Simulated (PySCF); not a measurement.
All of these have the formula C4H3F5O. Computed, not measured: PySCF 2.14.0, density-fitted response routines, TDDFT PBE0/def2-SVPD, vertical, gas phase, core orbitals frozen in the response. Geometries: GFN2-xTB; one conformer of each isolated species. Triplets are in the Tamm–Dancoff approximation. 'Strongest' means the level of largest summed f among the lowest 8 singlets; it needn't be the same kind of state in each.

Question: Rank by computed lowest singlet excitation energy, lowest first.
A. `FC(F)O/C=C\C(F)(F)F`
B. `FCC(F)(F)[C@@]1(F)O[C@H]1F`
C. `FC(F)(F)[C@H]1OCC1(F)F`
D. `C(F)(/C=C(/OCF)F)(F)F`

Answer: D (6.82 eV), A (6.99 eV), C (7.38 eV), B (8.68 eV).

| SMILES | S1 (eV) | HOMO (eV) | f (strongest) | α (au) | LUMO (eV) | S1 mainly |
| --- | --- | --- | --- | --- | --- | --- |
| FCO/C(F)=C/C(F)(F)F | 6.82 | -7.90 | 0.54 | 60.1 | -0.40 | H→L+1 (94%) |
| FC(F)O/C=C\C(F)(F)F | 6.99 | -8.36 | 0.41 | 59.3 | -1.03 | H→L (94%) |
| FC(F)(F)[C@H]1OCC1(F)F | 7.38 | -8.86 | 0.04 | 53.3 | 0.20 | H→L (97%) |
| FCC(F)(F)[C@@]1(F)O[C@H]1F | 8.68 | -9.47 | 0.04 | 53.5 | 0.46 | H→L (71%) |

H and L stand for HOMO and LUMO.

Mean S1 by what the SMILES shows (count): single bonds only 8.03 eV (2); a double or triple bond but no aromatic ring 6.90 eV (2).

- `FCO/C(F)=C/C(F)(F)F`: Löwdin shares by element: HOMO carbon 57% or more, oxygen 20%, fluorine 6% or more (atoms not listed hold the other 18%); LUMO carbon 58% or more, oxygen 11%, fluorine 9% or more (atoms not listed hold the other 22%).
- `FC(F)O/C=C\C(F)(F)F`: Löwdin shares by element: HOMO carbon 62% or more, oxygen 21% (atoms not listed hold the other 17%); LUMO carbon 70% or more, oxygen 10% (atoms not listed hold the other 20%).
- `FC(F)(F)[C@H]1OCC1(F)F`: Löwdin shares by element: HOMO oxygen 60%, carbon 17% or more, hydrogen 5% or more (atoms not listed hold the other 18%); LUMO carbon 36% or more, oxygen 22% (atoms not listed hold the other 42%).
- `FCC(F)(F)[C@@]1(F)O[C@H]1F`: Löwdin shares by element: HOMO carbon 40% or more, oxygen 19%, fluorine 16% or more (atoms not listed hold the other 24%); LUMO carbon 26% or more, fluorine 23% or more (atoms not listed hold the other 50%).

Without π bonds the low states are Rydberg-like; a valence basis with one diffuse set may place them up to an eV too high.

Run times: 4 timed runs behind this (TDDFT PBE0/def2-SVPD; inputs of 13 atoms) took 1.9 to 2.1 min of wall time each, on one thread of Arm Neoverse N1. The hosts were shared, so the times are rough.
